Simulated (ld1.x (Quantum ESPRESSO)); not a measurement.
Results of a calculation; reference values are marked as such.
Pseudopotentials across the periodic table

Generated with ld1.x 7.5 (TM, RRKJ, ultrasoft, PAW), atompaw 4.2 or ONCVPSP 4.0.1. The cutoff is in Ry: for ld1.x and atompaw files where the sum of valence levels is converged to 10 mRy in a Bessel basis, for ONCV files where the hardest occupied wave has 1 mHa per electron of residual kinetic energy. The error is the largest all-electron minus pseudo excitation energy over each file’s own test configurations (ionisations up to +4, promotions, holes and added fractions of an electron), all of which were solved. The labels leave out finer settings (local radius, basis sizes, second energies), which also bear on the numbers. Spin-polarised tests are not counted. The rows are a selection from randomly drawn settings: files with unsolved tests, undetermined cutoffs or missed reference levels are left out.

A true bound ghost makes a file unfit for plane-wave use even where its test errors are small: the radial tests pick states by their node count and pass the ghost by.

```tsv
element	potential	cutoff (Ry)	largest error (meV)	bound ghosts
Tc	TM, PBE, fully relativistic, rc 2.45/3.50/1.70 (spd), local s, core correction no, reference 4d5 5s1 5p0	45	-323	none
Ru	TM, PW91, scalar-relativistic, rc 1.50/1.16/1.38 (spd), local smoothed, core correction no, reference 4s2 4p6 4d8 5s0 5p0	110	+429	none
Pm	TM semilocal, PBE, scalar-relativistic, rc 2.95/3.65/3.10 (spd), local s, core correction no, reference 5d1 6s1.75 6p0.25	12	+188	none
Pt	TM, LDA (PZ), non-relativistic, rc 1.85/1.55/1.50 (spd), local d, core correction no, reference 5p6 5d8 6s0 6p0	60	-5.9	s
Au	RRKJ, PBE, fully relativistic, rc 2.00/3.75/2.10 (spd), local s, core correction no, reference 5d10 6s1 6p0	40	-194	none
Po	TM, revPBE, scalar-relativistic, rc 1.96/2.10/1.45 (spd), local p, core correction yes, reference 5d10 6s2 6p3	60	-363	none
```

(1) Fill in the row for Zr: TM, PW91, scalar-relativistic, rc 2.80/2.80/1.85 (spd), local s, core correction no, reference 4d2 5s2 5p0.

(2) Fill in the row for N: RRKJ, LDA (PZ), non-relativistic, rc 0.95/1.30 (sp), local smoothed, core correction yes, reference 2s2 2p1.

Results:

(1) cutoff 30 Ry, largest error +252 meV, bound ghosts: p.

(2) cutoff 90 Ry, largest error +136 meV, bound ghosts: none.

Cost: 8 timed runs behind this took 0.61 to 5.1 s of wall time each (median 2 s), on one thread (processor not recorded).
